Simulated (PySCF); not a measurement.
C3H4N2, charge +1, doublet (typed; the unrestricted solution is spin-contaminated), at a GFN2-xTB geometry (a state made from the parent by changing its charge; the spin is typed, not shown lowest). Base run: HF/3-21G run with PySCF.

PySCF was given this input:
```python
from pyscf import gto, scf

mol = gto.M(
    atom='''
C    -0.873408   -0.809235    0.023241
C    -0.935827    0.569362   -0.313960
N     0.308554    1.047174   -0.144423
C     1.117233   -0.003472    0.161465
N     0.382547   -1.083034    0.314069
H    -1.682515   -1.506834    0.153501
H    -1.801917    1.180268   -0.501099
H     0.610148    2.000278   -0.324304
H     2.188596    0.037380    0.259900
''',
    basis='3-21g',
    charge=1,
    spin=1,
    verbose=4,
)

mf = scf.UHF(mol)
mf.kernel()
mo_i, mo_e, stable_i, stable_e = mf.stability(internal=True, external=True, return_status=True, nroots=6, tol=1e-6)
print('internally stable:', stable_i, ' externally stable:', stable_e)
if not stable_i:
    umf = mf.copy()
    umf.scf_summary = {}
    umf.kernel(umf.make_rdm1(mo_i, mf.mo_occ))
mf.analyze()
```

The bond that is stretched is that between atoms 9 and 4. A test that says stable can miss a lower solution.

Each row names what was changed in the base input (with any setting that the change needs).

| change | ΔE vs base (kcal/mol) | <S^2> | E after following the instability (Eh) | <S^2> there | stability test says |
|---|---|---|---|---|---|
| base | 0.000 | 0.856 | - | - | stable |
| bond × 1.25 | 22.52 | 0.858 | - | - | stable |
| bond × 1.5 | 57.35 | 0.939 | - | - | stable |
| bond × 1.8 | 100.9 | 0.849 | -223.11272 | 1.27 | internal instability |
| bond × 2.2 | 145.9 | 0.829 | -223.08812 | 1.66 | internal instability |
| bond × 3.0 | 201.1 | 0.811 | -223.07989 | 1.80 | internal instability |

On stretching, the SCF can end on different states; <S^2> shows the spin contamination of each.
